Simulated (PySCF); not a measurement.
Isomers of C7H12F2, one GFN2-xTB conformer each. Single-point energies are computed at PBE0/pcSseg-1 (PySCF, gas phase, no added dispersion term), electronic only.

Question: Rank them by PBE0/pcSseg-1 energy, lowest first (kJ/mol).
A. `[F:1][CH:2]([F:3])[CH:4]1[CH2:5][CH2:6][CH2:7][CH2:8][CH2:9]1` with F1–C2–C4–C5 -65°, C2–C4–C5–C6 180°, C4–C5–C6–C7 -57°, C5–C6–C7–C8 58°, C6–C7–C8–C9 -58°
B. 1,1-difluorotetramethylcyclopropane, `CC1(C)C(C)(C)C1(F)F`
C. `[F:1][C@@H:2]1[CH2:3][CH2:4][CH2:5][CH2:6][C@@H:7]([F:8])[CH2:9]1` with F1–C2–C3–C4 151°, C2–C3–C4–C5 74°, C3–C4–C5–C6 -56°, C4–C5–C6–C7 74°
D. `[CH3:1][CH2:2]/[C:3](=[CH:4]/[CH2:5][F:6])[CH2:7][CH2:8][F:9]` with C1–C2–C3–C4 97°, C3–C4–C5–F6 152°, C2–C3–C7–C8 -94°, C3–C7–C8–F9 -69°

Answer: A (0.0), C (47.0), B (115.4), D (145.5).

As drawn, the lowest has two fluorines on one carbon, which the highest lacks; the highest has a C=C bond outside aromatic rings, which the lowest lacks. GFN2-xTB itself gives, in the same order: 0.0, 25.6, 103.0, 135.1. Both levels put the same isomer lowest; measured from each level's own lowest isomer, the values differ by up to 21.4 kJ/mol (F[C@@H]1CCCC[C@@H](F)C1: 25.6 against 47.0).

Which frontier levels, dipoles and rotational constants go with these structures?

```
                 SMILES  HOMO (eV, PBE0/pcSseg-1)  LUMO (eV)  dipole (D)      A, B, C (MHz)
          FC(F)C1CCCCC1                     -8.59       1.37        2.25  3045, 1032, 910.2
F[C@@H]1CCCC[C@@H](F)C1                     -8.87       1.23        2.47  1934, 1417, 886.2
    CC1(C)C(C)(C)C1(F)F                     -7.52       1.19        2.38   1595, 1585, 1536
         CC/C(=C/CF)CCF                     -7.12       0.20        3.48  1481, 1202, 725.9
```

Run times: 4 timed runs behind this (PBE0/pcSseg-1 NMR shielding; inputs of 21 atoms) took 39 s to 1.8 min of wall time each, on one thread of Arm Neoverse N1 or Intel Xeon at 2.5 GHz (where recorded). Some hosts were shared with other jobs, which can slow a run.
